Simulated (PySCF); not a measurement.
A species of formula C5H6F2 has this rotational fingerprint, computed with PBE0-D3(BJ)/def2-SVP geometry optimisation, gas phase in PySCF:

```
Rotational constants : A = 4978, B = 1634, C = 1629 MHz
Dipole components    : |μa| = 0.84 D, |μb| = 0.03 D, |μc| = 1.95 D
Inertial defect      : -100.55 u·Å²
κ                    : -1.00
```

**Question.** Which candidate fits, each taken in the one conformer that was computed?
A. `[CH2:1]=[CH:2][C:3](=[CH2:4])[CH:5]([F:6])[F:7]` with C1–C2–C3–C4 -175°, C2–C3–C5–F6 179°
B. `[F:1][CH:2]([F:3])[C@H:4]1[CH:5]=[CH:6][CH2:7]1` with F1–C2–C4–C5 -172°
C. `[CH2:1]=[CH:2][C@@H:3]1[CH2:4][C:5]1([F:6])[F:7]` with C1–C2–C3–C4 -142° (1,1-difluoro-2-vinylcyclopropane)
D. `[CH2:1]=[C:2]=[CH:3][C:4]([CH3:5])([F:6])[F:7]` with C2–C3–C4–C5 115°
E. `[F:1][CH2:2][C@@:3]12[CH2:4][C@@H:5]1[C@@H:6]2[F:7]` with F1–C2–C3–C4 -132°

**Answer.** D. It is C=C=CC(C)(F)F, point group C1. The candidates at the same level (rigid rotor, commonest isotopes):

| SMILES | A (MHz) | B (MHz) | C (MHz) | μa (D) | μb (D) | μc (D) | Δ (u·Å²) | point group | rotor |
| --- | --- | --- | --- | --- | --- | --- | --- | --- | --- |
| C=C=CC(C)(F)F | 4978 | 1634 | 1629 | 0.84 | 0.03 | 1.95 | -100.55 | C1 | – |
| C=CC(=C)C(F)F | 3841 | 2320 | 1556 | 1.37 | 0.99 | 0.90 | -24.51 | C1 | asymmetric top |
| C=C[C@@H]1CC1(F)F | 5111 | 1708 | 1612 | 1.13 | 1.08 | 0.95 | -81.11 | C1 | near-prolate asymmetric top |
| FC(F)[C@H]1C=CC1 | 5388 | 1981 | 1551 | 2.12 | 0.19 | 0.45 | -23.00 | C1 | asymmetric top |
| FC[C@@]12C[C@@H]1[C@@H]2F | 4686 | 1989 | 1670 | 1.22 | 1.65 | 0.08 | -59.38 | C1 | asymmetric top |

`FC(F)[C@H]1C=CC1` has B 21 % too high; `C=C[C@@H]1CC1(F)F` has B 5 % too high; `FC[C@@]12C[C@@H]1[C@@H]2F` has B 22 % too high; `C=CC(=C)C(F)F` has B 42 % too high. No structure here is proved a minimum.

Timing: 5 timed runs behind this (PBE0-D3(BJ)/def2-SVP geometry optimisation; inputs of 13 atoms) took 39 to 75 s of wall time each (median 55 s), on one thread of various Arm Neoverse processors. The hosts were shared with other jobs.
